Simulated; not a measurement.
One start relaxed at several levels (unnamed code in def2-TZVP; correlated levels with the program's default frozen cores; the program runs unrestricted): [GaF]+, multiplicity 2.

```xyz
2

Ga    -0.4746    -0.3709    -0.6381
F      0.4746     0.3709     0.6381
```
Charge +1, spin multiplicity 2.

CCSD(T) started from a stationary point reached with PBE0/def2-TZVP. Bonds are judged by distance (1.2 times the sum of covalent radii, 1.32 for bridging hydrogen, 1.5 where pieces are held stiffly; atoms across a flat four-ring of two O, N, S or halogen bridges, and doubly bridged s-block atoms, are not joined).

The multiplicity alone is fixed; the levels may sit in different spatial states.

```csv
level,first stationary point,lowering from it (kcal/mol),final structure,point group,F–Ga bonds (Å),lowest mode (cm⁻¹),"rough cost (core-s, shared machine)"
PBE,minimum,0.0,same bonds,C∞v,1.734,663,20
r2SCAN,minimum,0.0,same bonds,C∞v,1.703,729,40
B3LYP (VWN5),minimum,0.0,same bonds,C∞v,1.724,676,30
PBE0,minimum,0.0,same bonds,C∞v,1.706,717,30
CCSD(T),minimum,0.0,same bonds,C∞v,1.698,756,1000 (from a pre-relaxed start)
```

No other multiplicity that converged ends lower.
PBE, r2SCAN, B3LYP (VWN5), PBE0: At the end point <S²> = 0.75.
CCSD(T): At the end point <S²> of the reference = 0.76.
